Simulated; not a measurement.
Consider the substitution at a C–O bond: `CC(C)[O][Al]([F])[Cl]` + `CCCCN` → `CCCCNC(C)C` + `[OH][Al]([F])[Cl]`.

Gas-phase electronic energies from the program, PBE0-D4/def2-TZVP geometries. CCSD(T)/CBS is the MP2 limit (def2-TZVPP, def2-QZVPP) plus CCSD(T) − MP2 in def2-TZVPP, frozen cores. This one scheme is used for every species. DFT in def2-TZVPP. B3LYP here is the variant with VWN-RPA as its local correlation; programs differ in this. Each species was taken in one conformer, which may not be the lowest.

`CC(C)[O][Al]([F])[Cl]`:

Cartesian coordinates in Å:
```
C 0.190 1.194 0.988
C 0.753 -0.015 0.268
C 0.206 -1.317 0.819
O 0.503 0.076 -1.121
Al -0.845 0.141 -2.096
F -2.368 0.104 -1.483
Cl -0.618 0.275 -4.150
H 0.447 1.170 2.049
H 0.591 2.115 0.560
H -0.901 1.213 0.904
H 1.844 -0.016 0.379
H 0.465 -1.432 1.874
H 0.618 -2.168 0.272
H -0.885 -1.339 0.735
```

`CCCCN`:

Z-matrix (Å, degrees):
```
C
C 1 1.519
H 1 1.092 2 111.1
H 1 1.092 2 111.5 3 -119.6
H 1 1.095 2 111.3 3 120.0
C 2 1.524 1 113.7 3 -175.2
H 2 1.093 1 109.3 3 62.7
H 2 1.095 1 109.4 3 -53.8
C 6 1.520 2 114.7 1 -61.7
H 6 1.096 2 109.7 1 60.4
H 6 1.097 2 109.1 1 176.2
N 9 1.455 6 111.1 2 -57.8
H 9 1.094 6 109.6 2 61.1
H 9 1.101 6 108.4 2 176.7
H 12 1.012 9 110.9 6 177.1
H 12 1.013 9 110.3 6 -64.6
```

`CCCCNC(C)C`:

Cartesian coordinates in Å:
```
C -0.558 -0.116 -2.819
C -0.758 -1.468 -2.152
C -1.388 -1.419 -0.763
C -0.451 -1.066 0.382
N 0.055 0.287 0.296
C 1.027 0.667 1.308
C 0.503 0.629 2.741
C 1.571 2.043 0.968
H -0.145 -0.232 -3.824
H -1.512 0.413 -2.916
H 0.114 0.512 -2.235
H -1.393 -2.088 -2.796
H 0.203 -1.991 -2.086
H -1.817 -2.400 -0.532
H -2.234 -0.719 -0.767
H -0.974 -1.274 1.331
H 0.413 -1.743 0.356
H -0.717 0.946 0.300
H 1.849 -0.057 1.227
H 1.289 0.895 3.452
H 0.131 -0.360 3.014
H -0.317 1.345 2.866
H 1.983 2.056 -0.042
H 0.774 2.793 1.019
H 2.351 2.345 1.671
```

`[OH][Al]([F])[Cl]`:

```xyz
5

O     1.142    0.576   -0.228
Al   -0.417   -0.037   -0.173
F    -1.458    0.385   -1.360
Cl   -1.076   -1.303    1.333
H     1.808    0.379    0.428
```

(1) Is it downhill or uphill in electronic energy at CCSD(T)/CBS, and by how much? (An estimate is asked.)

(2) What do these levels give: r2SCAN-D4, PBE, r2SCAN, B3LYP, HF/def2-TZVPP, MP2/def2-QZVPP? (Estimate.)

Largest T1 diagnostic among the species: 0.011.

Results:

(1) Computed: Downhill: ΔE = -0.14 eV.

(2) The program gave: r2SCAN-D4 -0.09, PBE -0.09, r2SCAN -0.07, B3LYP -0.04, HF/def2-TZVPP 0.01, MP2/def2-QZVPP -0.19 eV.

In def2-TZVPP, CCSD(T) changes the Hartree–Fock value by −0.15 eV (the triples alone add −0.02 eV) and MP2 changes it by −0.20 eV.

Wall-clock times of runs on species here (5 to 25 atoms): PBE0-D4/def2-TZVPP single point (4 runs), 1.6 to 4.1 s each on 2 to 4 threads, plus one NVIDIA H100 GPU for 2 of the runs; r2SCAN-D4/def2-TZVPP single point (4 runs), 2.5 to 6.5 s each on 2 to 4 threads, plus one NVIDIA H100 GPU for 2 of the runs; CCSD(T)/def2-QZVPP single point, 3 s on one NVIDIA H100 GPU, with 2 threads; PBE0-D4/def2-TZVP relaxation (4 runs), 13 to 57 s each on 2 to 4 threads, plus one NVIDIA H100 GPU for 2 of the runs; CCSD(T)/def2-TZVPP single point (4 runs), 1.7 s to 2.9 min each on 2 to 4 threads, plus one NVIDIA H100 GPU for 3 of the runs; PBE0-D4/def2-TZVP vibrational analysis, 35 s on 2 threads. They ran on AMD EPYC 7R13 or Intel Xeon 6975P-C. The hosts and some GPUs were shared, so the times are rough. The program was a development build.
